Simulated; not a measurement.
Reactions of C3H7NO2 (`COC(O)C=N`).

Computed with an electronic-structure code on PBE0-D4/def2-TZVP structures; ΔE is electronic, products minus reactants. CCSD(T)/CBS adds triple-zeta CCSD(T) − MP2 to the extrapolated MP2 energy (def2 sets, frozen cores). This one scheme is used for every species, atoms too. Functionals use def2-TZVPP. B3LYP here is the variant with VWN-RPA as its local correlation; programs differ in this. No spin–orbit coupling; open shells (•) take unrestricted orbitals. Spin–orbit coupling would lower the free atoms: a little for C, O. Elements past krypton have def2 core potentials. Bonds to Sn are less sure, by a few kJ/mol each and by 10 to 20 or more in all where they break to atoms, as the def2 sets lack core-valence functions. One conformer a species, not always the lowest.

```csv
reaction,HF/CBS(def2) (kJ/mol),ωB97M-V (kJ/mol),MP2/CBS(def2) (kJ/mol),B3LYP-D4 (kJ/mol)
`COC(O)C=N` + H₂ → `COCC=N` + H₂O,-61,-44,-52,-47
`COC(O)C=N` + H₂S → `COC(O)S` + `C=N`,53,51,50,49
`COC(O)C=N` + H₂ → `N=CCO` + CH₃OH,-68,-49,-52,-52
`COC(O)C=N` → 3 C• + 7 H• + N• + 2 O•,3540,5168,5255,5151
`COC(O)C=N` + `[CH3][SnH3]` → `N=C[CH2][SnH3]` + `COCO`,12,17,11,11
`COC(O)C=N` + H₂ → `C=N` + `COCO`,-45,-17,-13,-21
`COC(O)C=N` → `CC(O)NC=O`,-110,-110,-117,-114
`COC(O)C=N` + HCl → `COC(O)Cl` + `C=N`,40,44,46,41
```

Give the CCSD(T)/CBS values in the same order. (Best estimate.)

The program gave: -52, 51, -52, 5146, 14, -19, -106, 46 kJ/mol.

Largest T1 diagnostic: 0.014, for `CC(O)NC=O`.

Wall times of runs on species here (2 to 13 atoms): PBE0-D4/def2-TZVPP single point (15 runs), 0.05 to 2.7 s each; B97M-V/def2-TZVPP single point (9 runs), 0.15 to 9.5 s each; PBE0-D4/def2-TZVP vibrational analysis (9 runs), 0.15 s to 1.7 min each; PBE0-D4/def2-TZVP relaxation (15 runs), 0.15 to 37 s each. They ran on 2 to 4 threads of various AMD EPYC, Arm Neoverse and Intel Xeon processors (where recorded). Some hosts were shared, so the times are rough. The program was a development build.
